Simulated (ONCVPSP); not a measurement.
## What one change does to a pseudopotential (Np (Z = 93), ONCV)

neptunium (Np), optimised norm-conserving Vanderbilt (ONCV), made with ONCVPSP 4.0.1 (PW91, fully relativistic). Core [Xe] 4f14 5d10, reference 5f4 6s2 6p6 6d1 7s1.5 7p0.5. Waves: 6s+7s: rc 2.70 bohr, ncon 5, nbas 9, qcut 4.7 1/bohr, 2 projectors; 6p+7p: rc 2.80 bohr, ncon 4, nbas 7, qcut 4.3 1/bohr, 3 projectors, debl 2 Ha; 6d: rc 3.50 bohr, ncon 3, nbas 7, qcut 5 1/bohr, 2 projectors, debl 3.3 Ha; 5f: rc 1.55 bohr, ncon 4, nbas 8, qcut 12.5 1/bohr, 2 projectors, debl 3.4 Ha. Local part: polynomial inside 1.00 bohr (lpopt 5, dvloc0 2 Ha). Core correction: Teter function fitted to the true core (icmod 2), fcfact 0.6.

Open shells are filled in proportion to 2j + 1.

Change: local potential polynomial inside 1.00 bohr (lpopt 5, dvloc0 9.5 Ha).

Cutoffs: the cutoffs (Ha) at which the residual kinetic energy of the hardest occupied pseudo-wave falls to 1 and 0.1 mHa per electron; they do not see the model core or the augmentation charge, which bear on the density cutoff. Errors are all-electron minus pseudo energies relative to the spin-unpolarised reference configuration.

Problem. What does the change do?

Solution. The potential gets neither clearly harder nor softer (52 Ha and 60 Ha → 52 Ha and 60 Ha); the bound ghosts move from f, p, s to s; the errors of the 4 common tests hardly move; the range in which the p1/2 phases agree narrows (upper end at the end of the scan → 2.5). In the separable form a ghost depends on how the local part lies against the semilocal potential of the channel, so the choice of the local part can create or remove one.

| quantity | base | changed |
| --- | --- | --- |
| cutoff, loose | 52 Ha | 52 Ha |
| cutoff, tight | 60 Ha | 60 Ha |
| bound ghosts | s, p3/2, p1/2, f5/2 | s |
| GHOST(+) flags under 300 eV | d5/2 at 45.4 eV, d3/2 at 56.4 eV | p3/2 at 39.9 eV, p1/2 at 69.2 eV, d5/2 at 101.8 eV, d3/2 at 107.7 eV |
| error for 5f4 6s2 6p6 6d1 7s2 7p0, meV [ΔE -1.59 eV] | -0.1 | -0.1 |
| error for 5f4 6s2 6p6 6d1 7s1 7p0, meV [ΔE 5.29 eV] | -0.1 | -0.1 |
| error for 5f4 6s2 6p6 6d1 7s0 7p0, meV [ΔE 17.58 eV] | -1.0 | -1.1 |
| error for 5f5 6s2 6p6 6d1 7s0 7p0, meV [ΔE 5.94 eV] | +29 | +30 |
| s: phases at 2.74 bohr within 0.05 rad from the reference energy up to (Ha; the scan ends near 5) | 2.6 | 2.9 |
| p3/2: phases at 2.84 bohr within 0.05 rad from the reference energy up to (Ha; the scan ends near 5) | 4.7 | to the end of the scan |
| p1/2: phases at 2.84 bohr within 0.05 rad from the reference energy up to (Ha; the scan ends near 5) | to the end of the scan | 2.5 |
| d5/2: phases at 3.55 bohr within 0.05 rad from the reference energy up to (Ha; the scan ends near 5) | 0.7 | 0.7 |
| d3/2: phases at 3.55 bohr within 0.05 rad from the reference energy up to (Ha; the scan ends near 5) | 0.7 | 0.7 |
| f7/2: phases at 1.57 bohr within 0.05 rad from the reference energy up to (Ha; the scan ends near 5) | to the end of the scan | to the end of the scan |
| f5/2: phases at 1.57 bohr within 0.05 rad from the reference energy up to (Ha; the scan ends near 5) | 4.4 | to the end of the scan |
| rms error of d²Exc/dni dnj with the model core, mHa | 2.54 | 2.53 |

 A true bound ghost makes a file unfit for plane-wave use even where its test errors are small: the radial tests pick states by their node count and pass the ghost by.

The phases are scanned on a grid, which can step over a narrow ghost, so a range of agreement may be shorter than given.

Two timed runs behind this took 11 s of wall time each, on one thread (processor not recorded).
